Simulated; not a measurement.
The numbers below are computed, except where a source is named.
All-electron atom: Cm45+ in [Kr] 4d10 4f5 (the NIST ground configuration).

Level of theory: non-relativistic Kohn-Sham, LB94 model potential, spin-polarised, spherical densities, point nucleus; open shells are filled with parallel spins first (spin-orbit coupling, left out, can overturn this in heavy ions); relativity is left out, which matters for an element this heavy (a radial shooting solver on a logarithmic mesh with Libxc functionals).

Energy parts (hartree):
kinetic: 27167.2969
electron-nucleus: -60587.8231
Hartree: 6660.5944
(The LB94 potential has no energy functional, so no total or exchange-correlation energy is given.)

Orbitals (lengths in bohr, moments of r in powers of bohr; r(max) is where P^2 peaks):
orbital  occ.  eigenvalue (hartree)   r(max)      <r^2>
1s up       1             -4113.489  0.01046  0.0003307
1s down     1             -4113.489  0.01046  0.0003307
2s up       1             -779.0894  0.05648   0.005057
2s down     1             -779.1064  0.05648   0.005057
2p up       3             -757.4510  0.04367   0.003707
2p down     3             -757.4631  0.04367   0.003707
3s up       1             -251.0893   0.1518    0.02983
3s down     1             -250.9735   0.1517    0.02978
3p up       3             -240.4970   0.1421    0.02712
3p down     3             -240.4062   0.1420    0.02707
3d up       5             -220.7121   0.1104    0.02040
3d down     5             -220.6740   0.1104    0.02037
4s up       1             -109.8560   0.3202     0.1206
4s down     1             -109.4776   0.3204     0.1210
4p up       3             -104.8835   0.3152     0.1187
4p down     3             -104.4980   0.3154     0.1191
4d up       5             -95.76227   0.2992     0.1120
4d down     5             -95.36245   0.2994     0.1124
4f up       5             -83.78325   0.2432    0.09285
4f down     0             -83.39907   0.2427    0.09298
5s up       0             -61.94142   0.5812     0.3593
5s down     0             -61.79387   0.5821     0.3606
5p up       0             -59.55535   0.5841     0.3644
5p down     0             -59.40987   0.5852     0.3657

The highest occupied level is 4f up at -2279.9 eV. The density falls to 0.001 e/bohr^3 at r = 0.92 bohr. Summed over all electrons, <r^2> = 3.000 bohr^2, which gives a Langevin (diamagnetic) susceptibility term of -2.38 x 10^-6 cm^3/mol.

The calculation behind this took 0.22 s of wall time on one thread (processor not recorded).
